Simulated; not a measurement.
Reactions of `[CH3][SnH2][SiH2]N`.

Calculated with an electronic-structure code (gas phase, PBE0-D4/def2-TZVP geometries, no zero-point term in ΔE). CCSD(T)/CBS is the MP2 limit (def2-TZVPP, def2-QZVPP) plus CCSD(T) − MP2 in def2-TZVPP, frozen cores. This one scheme is used for every species. DFT in def2-TZVPP. Triplets are unrestricted, without spin–orbit coupling. Elements past krypton have def2 core potentials. For In, Sb, Sn, Te outer-core shells are correlated without core-valence functions, which leaves a few kJ/mol of doubt a bond. Each species was taken in one conformer, which may not be the lowest.

```tsv
reaction	CCSD(T)/CBS(def2) (kcal/mol)
`[CH3][SnH2][SiH2]N` + `O[SiH2][SiH3]` → `N[SiH2]O[SiH2][SiH3]` + `[CH3][SnH3]`	-27.0
`[CH3][SnH2][SiH2]N` + `[Cl][InH2]` → `[CH3][SnH2][SiH2][InH][Cl]` + NH₃	-6.2
`[CH3][SnH2][SiH2]N` → `C[NH][SnH2][SiH3]`	27.2
`[CH3][SnH2][SiH2]N` + H–F → `[CH3][SnH2][SiH2]F` + NH₃	?
`[CH3][SnH2][SiH2]N` + H₂ → `N[SiH2][SnH3]` + CH₄	?
`[CH3][SnH2][SiH2]N` + `C[S][SbH2]` → `C[S][SnH2][CH3]` + `N[SiH2][SbH2]`	-8.0
`[CH3][SnH2][SiH2]N` + `[SH][In]([Cl])[Cl]` → `[CH3][SnH2][SiH2]S` + `[NH2][In]([Cl])[Cl]`	12.6
`[CH3][SnH2][SiH2]N` + H₂O → `[CH3][SnH2][SiH2]O` + NH₃	?
`[CH3][SnH2][SiH2]N` + `NB(F)[TeH]` → `[CH3][SnH2][B](N)F` + `N[SiH2][TeH]`	-0.8
`[CH3][SnH2][SiH2]N` → `[CH2]` (triplet) + `N[SiH2][SnH3]`	110.3
```

(1) Fill in the missing values. (An estimate is asked.)

Largest T1 diagnostic: 0.014, for `[Cl][InH2]`.

## Answers

(1) The calculation gave: `[CH3][SnH2][SiH2]N` + H–F → `[CH3][SnH2][SiH2]F` + NH₃: -19.6 kcal/mol; `[CH3][SnH2][SiH2]N` + H₂ → `N[SiH2][SnH3]` + CH₄: -9.9 kcal/mol; `[CH3][SnH2][SiH2]N` + H₂O → `[CH3][SnH2][SiH2]O` + NH₃: -9.4 kcal/mol.

Wall-clock times of runs on species here (2 to 14 atoms): PBE0-D4/def2-TZVPP single point (25 runs), 0.05 to 8.5 s each on 2 to 4 threads, plus one NVIDIA H100 GPU for 2 of the runs; CCSD(T)/def2-TZVPP single point (25 runs), 0.1 s to 14 min each on 2 to 4 threads, plus one NVIDIA H100 GPU for 3 of the runs. They ran on various AMD EPYC and Arm Neoverse processors (where recorded). Some hosts and some GPUs were shared, and the program was a development build.
